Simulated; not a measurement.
Reactions of `O[SiH2]O[SiH2]O`.

Computed with an electronic-structure code on PBE0-D4/def2-TZVP structures; ΔE is electronic, products minus reactants. CCSD(T)/CBS is the MP2 limit (def2-TZVPP, def2-QZVPP) plus CCSD(T) − MP2 in def2-TZVPP, frozen cores. This one scheme is used for every species, atoms too. For atomizations the MP2-based limit and the directly extrapolated one differ by several kJ/mol either way, and by 10 to 25 for some Ge, Se and Sn compounds, so smaller differences from it don't rank the levels. No spin–orbit coupling; open shells (•) take unrestricted orbitals. Spin–orbit coupling would lower the free atoms: a little for F, O, Si. Bonds to Ga are less sure, by a few kJ/mol each and by 10 to 20 or more in all where they break to atoms, as the def2 sets lack core-valence functions. Scalar relativity is left out up to krypton. One conformer a species, not always the lowest.

(1) Order these by ΔE at CCSD(T)/CBS, lowest first. (Estimate.)
A. `O[SiH2]O[SiH2]O` + F• → `O[SiH]O[SiH2]O`• + H–F
B. `O[SiH2]O[SiH2]O` + `[NH2][Ga]([NH2])[SH]` → `O[SiH2]O[SiH2]S` + `[NH2][Ga]([NH2])[OH]`
C. `O[SiH2]O[SiH2]O` → 6 H• + 3 O• + 2 Si•
D. `O[SiH2]O[SiH2]O` + H–F → `O[SiH2]O[SiH2]F` + H₂O
E. `O[SiH2]O[SiH2]O` → `O[SiH](O)O[SiH3]`
F. `O[SiH2]O[SiH2]O` + H₂S → `O[SiH2]O[SiH2]S` + H₂O
G. `O[SiH2]O[SiH2]O` + `NC(F)[SiH2]Cl` → `NC(F)[SiH2]O` + `O[SiH2]O[SiH2]Cl`
H. `O[SiH2]O[SiH2]O` + `Sc1ccccc1` → `O[SiH2]O[SiH2]S` + `Oc1ccccc1`

Largest T1 diagnostic: 0.014, for `O[SiH]O[SiH2]O`•.

Answers

(1) A (-175.7 kJ/mol), D (-42.9 kJ/mol), E (-9.8 kJ/mol), G (+9.1 kJ/mol), F (+38.0 kJ/mol), H (+60.6 kJ/mol), B (+74.2 kJ/mol), C (+4149.4 kJ/mol).

Wall times of runs on species here (2 to 13 atoms): CCSD(T)/def2-QZVPP single point (3 runs), 0.75 to 8 s each on 2 threads; PBE0-D4/def2-TZVP vibrational analysis (12 runs), 0.8 s to 5.7 min each on 2 to 4 threads, plus one NVIDIA H100 GPU for 2 of the runs. They ran on various AMD EPYC, Arm Neoverse and Intel Xeon processors (where recorded). Some hosts and some GPUs were shared, so the times are rough. The program was a development build.
